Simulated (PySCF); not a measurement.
Finite-field polarisability of P⁻ (phosphorus, charge -1)

[Ne] 3s2 3p4, high-spin 3P determinant. Computed with PySCF 2.14 in dyall-av2z (13s9p2d, 50 functions), with no relativity, point nucleus. Frozen: [Ne]. Energy changes in a uniform field (μhartree):

| axis | F (au) | HF | MP2 | CCSD | CCSD(T) |
| --- | --- | --- | --- | --- | --- |
| x | 0.0022 | -101.250 | -103.984 | -105.046 | -106.164 |
| x | 0.0044 | -405.274 | -416.236 | -420.510 | -424.989 |
| y | 0.0016 | -97.911 | -102.684 | -107.724 | -109.522 |
| y | 0.0032 | -392.225 | -410.553 | -431.145 | -438.186 |

By symmetry the remaining axis equals x.

**Question.** Derive α along x at CCSD(T) from the two fields.

**Answer.** With ΔE = −αF²/2 − γF⁴/24, α = −(16 ΔE(F) − ΔE(2F))/(6F²) = 43.86 bohr³.

**Question.** And the mean polarisability at each level?

**Answer.** The components xx, yy, zz at CCSD(T) are 43.86, 85.56, 43.86, the third axis being equal by symmetry to one of the two computed. Means: HF 53.37, MP2 55.38, CCSD 56.98, CCSD(T) 57.76 bohr³.

The polarisability of an anion needs two sets of diffuse s and p functions; this basis lacks them, so these values show the method and not the converged property.

A double-zeta set is small for polarisabilities.
